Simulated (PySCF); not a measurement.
H4HfO4, charge -1, doublet, geometry from GFN2-xTB (such geometries of metal compounds can be far from the true shape) (the multiplicity is a formal guess) (core potentials on Hf) (in this run its highest filled SCF level lies above zero, so its values depend strongly on the basis, on diffuse functions most of all); PySCF with R2SCAN/def2-SV(P).

This input is right and runs as meant.

Input for PySCF:
```python
from pyscf import gto, scf, dft

mol = gto.Mole()
mol.atom = '''
    Hf   -0.00000000    0.00000000   -0.00000000
    O     1.86824430    0.33811420   -0.28908161
    H     1.71818795    0.98809181   -0.98506148
    O     0.22989531   -0.32287162    1.87912965
    H     1.19165090   -0.26527537    1.84619568
    O    -0.54748506    1.11112594   -1.46761215
    H    -1.31431976    0.56973815   -1.68724728
    O    -1.55065456   -1.12636852   -0.12243589
    H    -1.59551909   -1.29255459    0.82611309
'''
mol.basis = 'def2-sv(p)'
mol.ecp = {'Hf': 'def2-sv(p)'}
mol.charge = -1
mol.spin = 1
mol.verbose = 4
mol.build()

mf = dft.UKS(mol)
mf.xc = 'r2scan'
mf.kernel()
```

It converges to -351.08012 Eh.

Edit:
```diff
 mol.charge = -1
-mol.spin = 1
 mol.build()
```

Q: Predict the outcome of the edited job.

A: spin was left out for an open shell. The program stops before any SCF cycle: `RuntimeError: Electron number 49 and spin 0 are not consistent`.

Edit:
```diff
 mf.xc = 'r2scan'
+mf.disp = 'd3-bj'
 mf.kernel()
```

Q: What happens when this is run?

A: The dispersion key is misspelt. The program stops before any SCF cycle: `ValueError: Unknown dispersion version d3-bj.`.

Edit:
```diff
 mol.charge = -1
-mol.spin = 1
+mol.spin = 3
 mol.build()
```

Q: What happens when this is run?

A: The spin was typed as 3, another state of the same parity. The run doesn't converge: `SCF not converged.`.

Edit:
```diff
-    H    -1.31431976    0.56973815   -1.68724728
```

Q: Predict the outcome of the edited job.

A: The line of atom 7 (H) was lost. The program stops before any SCF cycle: `RuntimeError: Electron number 48 and spin 1 are not consistent`.
